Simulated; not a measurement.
Question: Neutral lawrencium: order these configurations by energy. Calculated with a radial shooting solver on a logarithmic mesh with Libxc functionals: scalar-relativistic Kohn-Sham, LDA (Slater exchange, Perdew-Wang correlation), spin-polarised, spherical densities, finite nucleus; Fermi nuclear charge, rms radius of each element as measured or else 0.836 A^(1/3) + 0.57 fm. Open shells are filled with parallel spins first. [Rn] 5f14 6d1 7s1 7p1; [Rn] 5f14 6d1 7s2; [Rn] 5f14 6d2 7s1; [Rn] 5f14 7s1 7p2; [Rn] 5f14 7s2 7p1.

Answer: From the lowest, in eV above it: [Rn] 5f14 6d1 7s2 0.000; [Rn] 5f14 7s2 7p1 0.742; [Rn] 5f14 6d2 7s1 3.025; [Rn] 5f14 6d1 7s1 7p1 3.595; [Rn] 5f14 7s1 7p2 4.938.

Timing: 5 timed runs behind this needed 0.36 to 4 s of wall time each (median 0.4 s), on one thread (processor not recorded).
